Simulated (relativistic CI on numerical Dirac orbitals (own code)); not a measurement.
## One change at a time: Mc101+

Base calculation: Dirac-Coulomb-Breit CI, KLI orbitals optimised for each configuration, model QED (radiative potential, 1s self-energy scaled to tabulated hydrogen-like ionisation energies up to Z = 110 and extrapolated), unscaled Slater integrals.

Configuration list (outside the closed core [Ne]): 3s2 3p2, 3s2 3p 3d, 3s 3p3, 3s2 3d2, 3p4, 3s 3p2 3d, 3p2 3d2, 3s 3p 3d2, 3p3 3d, 3s2 3d 4s, 3s2 3p 4s, 3s2 3d 4p, 3s2 3p 4p, 3s 3p 3d 4s, 3s2 3p 4d, 3s2 3p 4f, 3p3 4s, 3s 3p 3d 4p, 3s 3p2 4s, 3p3 4p, 3p2 3d 4s, 3s2 4s2, 3s 3p2 4p, 3s2 3p 5s, 3p2 3d 4p, 3s2 4s 4p, 3s 3p2 4d, 3s 3p2 4f, 3s2 3p 5p, 3s2 3p 5d, 3s2 4p2, 3s2 3p 5f, 3s2 3p 5g, 3s 3p 4s2, 3s 3p 4s 4p, 3s2 3p 6s. Levels of other configurations are missing.

Variants: (1) one mean potential for all configurations. Shifts of the energy above 3s2 3p2 3P_0, in eV, for the lowest level and the first level of each name with at least 55 % of one term (blank where a level changes its place among those of its configuration and J or its character, or is not in the variant):

```
          Level     Base   Δ(1)
   3s2 3p2 3P_0     0.00   0.00
   3s2 3p2 3P_1  3488.07  -0.01
   3s2 3p2 1D_2  3500.72  -0.01
3s2 3p 3d 3F°_2  3869.98  -1.33
   3s2 3p2 3P_2  7009.89  -0.03
   3s2 3p2 1S_0  7046.00  -0.03
   3s 3p3 3D°_3  7323.01  +0.09
   3s 3p3 3P°_0  7336.65  -0.16
3s2 3p 3d 3P°_0  7454.48  -1.01
 3s 3p2 3d 5D_0  7659.58  -1.09
3s2 3p 3d 3F°_4  8003.26  -1.30
3s2 3p 3d 3D°_3  8054.40  -1.31
3s2 3p 3d 1P°_1  8076.13  -1.31
 3s 3p2 3d 3G_5  8312.14  -1.11
```

At this charge energies of transitions that change n are usually good to better than 1 %, and those within a shell (Δn = 0) to a few per cent.

Ionisation energy from the two ground configurations alone: base 20862 eV.

LS names give the leading component of a level, which can be under half, so a name can repeat, a term be missing and a line seem to break the LS rules.

Of two timed runs behind this, the shorter needed 3.1 s of wall time and the longer 3.7 s, on one thread (processor not recorded).
